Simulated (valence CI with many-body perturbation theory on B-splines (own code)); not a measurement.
**Rn52+: key properties**

Method: valence CI with perturbative core correlation (CI+MBPT): six valence electrons over a frozen Dirac-Fock core [Ar] 3d10, a basis of 9 s, 9 p, 8 d, 6 f, 3 g, 1 h functions for each j, with the one-electron correlation potential Σ1, the two-electron term Σ2, the three-electron term Σ3, Breit, model QED; selected CI, second order for the rest, scaled by the run's own slope (own B-spline code, finite nucleus).

The last digits are not significant, and no measured levels were compared; by estimate large intervals hold to a few tenths of a per cent, small ones and those within an open d or f shell to about a per cent. Among the levels kept, up to 570 cm⁻¹ of a level comes from second order outside the variational space, and about a tenth of that is noise between levels of different J, which matters for small intervals.

Levels are named by their leading jj configuration (3d3/2^4 stands for four electrons in 3d with j = 3/2), which in mixed levels can hold well under half, so a name can repeat and another be missing.

Rates and lifetimes use the calculated energies. Strong lines usually hold to 10 to 20 %, long lifetimes can be off by a factor of two.

**Question.** What is the ground level?

**Answer.** (4s^2 4p1/2^2 4p3/2^2) J=2, composition 68 % 4s2 4p4 3P + 31 % 4s2 4p4 1D, g = 1.335.

**Question.** Where does the other parity begin?

**Answer.** At (4s^2 4p1/2^2 4p3/2 4d3/2) J=2, 197.07 eV.

**Question.** What are the static dipole polarisabilities of the lowest levels?

**Answer.** (4s^2 4p1/2^2 4p3/2^2) J=2 0.0177 (tensor 5.3e-05); (4s^2 4p1/2^2 4p3/2^2) J=0 0.0177 bohr³, of which the core gives 0.000976.

**Question.** Among levels below 473.68 eV, which E1 lines absorb most strongly from the ground level?

**Answer.** to (4s^2 4p1/2 4p3/2^2 4d3/2) J=3 at 2.896 nm, f = 0.718; to (4s^2 4p1/2 4p3/2^2 4d3/2) J=2 at 2.885 nm, f = 0.580; to (4s^2 4p1/2^2 4p3/2 4d5/2) J=3 at 4.752 nm, f = 0.450.

**Question.** Name the longest-lived excited levels whose lifetime is computed, and their main decay.

**Answer.** (4s^2 4p1/2^2 4p3/2 4d3/2) J=0 at 200.79 eV lives 342 ms, mostly by M2 to (4s^2 4p1/2^2 4p3/2^2) J=2; (4s^2 4p1/2^2 4p3/2^2) J=0 at 11.07 eV lives 127 ms, mostly by E2 to (4s^2 4p1/2^2 4p3/2^2) J=2; (4s^2 4p1/2^2 4p3/2 4d5/2) J=4 at 243.37 eV lives 2.20 μs, mostly by M1 to (4s^2 4p1/2^2 4p3/2 4d3/2) J=3.

Timing: the calculation behind this needed 13 min of wall time on one thread of Intel Xeon at 2.3 GHz. The host was shared with other jobs, which can slow a run.
